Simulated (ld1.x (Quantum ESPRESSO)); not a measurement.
Po, TM: configuration errors across variants

- Element: polonium (Po)
- Generator: ld1.x (Quantum ESPRESSO) 7.5
- Type: norm-conserving Troullier–Martins (Kleinman–Bylander form)
- Functional: PBE
- Relativity: scalar-relativistic
- Frozen core: [Xe] 4f14 5d10
- Valence charge: 6
- Reference configuration: 6s2 6p4
- Partial waves: 6s (bound): rc 1.95 bohr; 6p (bound): rc 2.00 bohr; 6d channel at 0.4 Ry: rc 2.05 bohr
- Local potential: all-electron potential smoothed inside 1.85 bohr (lloc = -1)
- Core correction: none

All-electron excitation energies from the reference (eV): (1) 6s2 6p3 9.209; (2) 6s2 6p2 26.204; (3) 6s2 6p1 51.713; (4) 6s1 6p4 21.364; (5) 6s1 6p5 11.456; (6) 6s2 6p4.3 -1.385.

Tests that are not counted but printed errors over 1 eV. “base”: 6s2 6p0 (solver errors, printed error -21.3 eV). “wave 6p (bound): rc 2.00 bohr becomes 6p (bound): rc 1.32 bohr”: 6s2 6p0 (solver errors, printed error -16.1 eV). “wave 6p (bound): rc 2.00 bohr becomes 6p (bound): rc 1.48 bohr”: 6s2 6p0 (solver errors, printed error -21.1 eV). “wave 6p (bound): rc 2.00 bohr becomes 6p (bound): rc 2.16 bohr”: 6s2 6p0 (solver errors, printed error -14.2 eV). “wave 6p (bound): rc 2.00 bohr becomes 6p (bound): rc 2.60 bohr”: 6s2 6p0 (solver errors, printed error -21.7 eV).

A true bound ghost makes a file unfit for plane-wave use even where its test errors are small: the radial tests pick states by their node count and pass the ghost by. Where a test does run into it, the solver fails or the error is huge.

Errors AE − PS in meV (a dash: test not solved or not reliable):

```tsv
change	(1)	(2)	(3)	(4)	(5)	(6)	bound ghosts
base	-1.3	-4.5	-19	+22	+12	+1.0	d, s
wave 6p (bound): rc 2.00 bohr becomes 6p (bound): rc 1.32 bohr	-0.7	-4.4	-23	+70	+72	+0.8	d, p, s
wave 6p (bound): rc 2.00 bohr becomes 6p (bound): rc 1.48 bohr	+5.6	+30	–	+129	+111	+1.2	p, d, s
wave 6p (bound): rc 2.00 bohr becomes 6p (bound): rc 1.72 bohr	+3.3	+16	+21	+94	+63	+1.2	d, s
wave 6p (bound): rc 2.00 bohr becomes 6p (bound): rc 1.90 bohr	-0.3	-0.7	-13	+41	+22	+1.0	d, s
wave 6p (bound): rc 2.00 bohr becomes 6p (bound): rc 2.16 bohr	-1.9	-6.8	-21	+14	+8.9	+0.9	d, s
wave 6p (bound): rc 2.00 bohr becomes 6p (bound): rc 2.60 bohr	-1.6	-6.3	-24	+19	+11	+1.0	d, s
wave 6p (bound): rc 2.00 bohr becomes 6p (bound): rc 2.84 bohr	-0.9	-5.5	-33	+34	+18	+1.0	d, s
wave 6p (bound): rc 2.00 bohr becomes 6p (bound): rc 3.00 bohr	-0.5	-5.3	-41	+44	+23	+1.0	d, s
```

(1) Give the same row for: wave 6p (bound): rc 2.00 bohr becomes 6p (bound): rc 2.34 bohr.

Results:

(1) -2.0, -7.0, -21, +13, +8.7, +0.9; bound ghosts: d, s. Not counted: 6s2 6p0 (solver errors, printed error -21.1 eV).

Cost: 10 timed runs behind this needed 1.8 to 4.2 s of wall time each (median 2.2 s), on one thread (processor not recorded).
